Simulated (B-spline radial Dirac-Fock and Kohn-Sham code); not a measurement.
Lr³⁺: scattering cross sections and density moments

System: the Lr³⁺ ion in the configuration 1s2 2s2 2p6 3s2 3p6 3d10 4s2 4p6 4d10 4f14 5s2 5p6 5d10 5f13 6s2 6p6 7s1 (not the ground configuration).

Level of theory: relativistic Hartree-Fock (Dirac-Fock) wave functions, averaged over the configuration; a B-spline atomic structure program.

```
Sum of ⟨r⟩                          : 49.84 bohr
Sum of ⟨r²⟩                         : 52.16 bohr²
Sum of ⟨1/r⟩                        : 975.31 per bohr
Langevin diamagnetic susceptibility : -41.3 × 10⁻⁶ cm³/mol
Lamb shielding (α²/3)Σ⟨1/r⟩         : 17310 ppm
```

Coherent scattering is the Thomson cross section weighted by f₀², without anomalous dispersion; incoherent scattering is Klein-Nishina weighted by S. The Lamb formula is the non-relativistic shielding expression. Electron correlation is left out.

```tsv
hν (keV)	coherent (b)	incoherent (b)	incoherent per electron (b)
1	6494	0.8866	0.00887
2	6089	2.804	0.0280
5	4527	8.693	0.0869
17.4793	1627	24.34	0.243
20	1398	26.34	0.263
200	41.40	36.78	0.368
500	7.850	27.93	0.279
1000	2.111	20.81	0.208
```

Incoherent scattering overtakes coherent scattering between 200 and 500 keV.

Values without a named source are computed, but for edge energies of neutral atoms, which are taken from tables.
